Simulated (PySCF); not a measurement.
How methods differ on the ionisation energy of Sg⁹²⁺

Sg⁹²⁺ [Ne] 3s2 3p2 (3P) → Sg⁹³⁺ [Ne] 3s2 3p1 (2P), as a difference of total energies. Computed with PySCF 2.14 in an even-tempered Gaussian basis (16 s from 38 bohr⁻², ratio 2.5; 13 p from 49 bohr⁻², ratio 2.5; 4 d from 180 bohr⁻², ratio 2.7; 4 f from 280 bohr⁻², ratio 2.7), with the spin-free X2C one-electron Hamiltonian (Gaussian nucleus). Correlated levels: outer shells: 1s2 frozen; virtual orbitals above 40 to 60 times the deepest correlated orbital energy dropped. The calculations carry no spin-orbit coupling.

```json
{"method": "UHF", "ionisation energy (eV)": "15025.1"}
{"method": "MP2 (outer shells)", "ionisation energy (eV)": "15026.1"}
{"method": "SCS-MP2 (outer shells)", "ionisation energy (eV)": "15025.9"}
{"method": "CCSD (outer shells)", "ionisation energy (eV)": "15026.1"}
{"method": "CCSD(T) (outer shells)", "ionisation energy (eV)": "15026.1"}
```

Spin-orbit coupling is strong in these open shells (close to jj coupling). The scalar numbers leave it out and a first-order estimate fails, so it can dominate the gap to the real levels.

Breit and QED terms and the two-electron picture change are absent.

For comparison: 16600 ± 400 eV (theoretical estimate listed by NIST; NIST Atomic Spectra Database, ionization energies).
